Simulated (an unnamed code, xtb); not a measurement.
Molecule: fluoronium with 2 HF, H4F3, net charge 1, singlet state. It need not be the lowest isomer of its formula. SMILES: F.F.[FH2+]

Atoms: F1, H2, H3, F4, H5, F6, H7. Bonds: F1-H2, F1-H3, F4-H5, F6-H7.

Optimised bond lengths (Å) and angles (degrees) at several levels: GFN1-xTB with xtb; GFN2-xTB with xtb; SVWN5/def2-TZVP with the unnamed code; r2SCAN/def2-TZVP with the unnamed code; B3LYP-D3(BJ)/def2-TZVP with the unnamed code; PBE0/def2-TZVP with the unnamed code; wB97X-V/def2-TZVP with the unnamed code.

| coordinate | GFN1-xTB | GFN2-xTB | SVWN5/def2-TZVP | r2SCAN/def2-TZVP | B3LYP-D3(BJ)/def2-TZVP | PBE0/def2-TZVP | wB97X-V/def2-TZVP |
|---|---|---|---|---|---|---|---|
| F1-H2 | 1.029 | 1.019 | 1.065 | 1.046 | 1.042 | 1.039 | 1.039 |
| F4-H5 | 0.941 | 0.942 | 0.953 | 0.940 | 0.941 | [?] | 0.939 |
| H2-F1-H3 | 158.9 | 151.8 | 118.6 | 116.6 | 117.4 | [?] | 117.0 |

Q: Some entries are withheld; supply them.

A: 
- F4-H5, PBE0/def2-TZVP: 0.937
- H2-F1-H3, PBE0/def2-TZVP: 117.2
